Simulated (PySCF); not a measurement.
**Polarisability and C₆ of Cf⁵⁴⁺ (californium, charge +54)**

[Kr] 4d8, high-spin 3F determinant. Computed with PySCF 2.14 in an even-tempered Gaussian basis (18 s from 7.7 bohr⁻², ratio 2.5; 14 p from 10 bohr⁻², ratio 2.5; 8 d from 10 bohr⁻², ratio 2.5; 4 f from 47 bohr⁻², ratio 2.7; 3 g from 70 bohr⁻², ratio 2.7), with the spin-free X2C one-electron Hamiltonian (Gaussian nucleus). Coupled (time-dependent) response in atomic units; α is the mean over directions.

```tsv
method	mean α (bohr³)	C₆ (like pair)	S(−4)
PBE0	0.006491	0.001063	1.180e-05
```

S(−4) is the Cauchy moment in α(ω) = α(0) + S(−4) ω² + …

Spin-orbit coupling is absent.

α(iu) at PBE0:

```json
{"u (hartree)": "0", "α(iu) (bohr³)": "0.006491"}
{"u (hartree)": "3.00", "α(iu) (bohr³)": "0.006388"}
{"u (hartree)": "6.00", "α(iu) (bohr³)": "0.006108"}
{"u (hartree)": "12.0", "α(iu) (bohr³)": "0.005293"}
{"u (hartree)": "18.0", "α(iu) (bohr³)": "0.004474"}
{"u (hartree)": "24.0", "α(iu) (bohr³)": "0.003795"}
{"u (hartree)": "30.0", "α(iu) (bohr³)": "0.003259"}
{"u (hartree)": "45.0", "α(iu) (bohr³)": "0.002362"}
{"u (hartree)": "60.0", "α(iu) (bohr³)": "0.001831"}
{"u (hartree)": "90.0", "α(iu) (bohr³)": "0.001247"}
{"u (hartree)": "150", "α(iu) (bohr³)": "0.0007378"}
```

For an ion, C₆ is the dispersion term alone; charge-induced terms of lower order in 1/R come first.

Spin-orbit coupling is strong in this species (close to jj coupling), so the high-spin LS determinant is a model state, not a physical level.
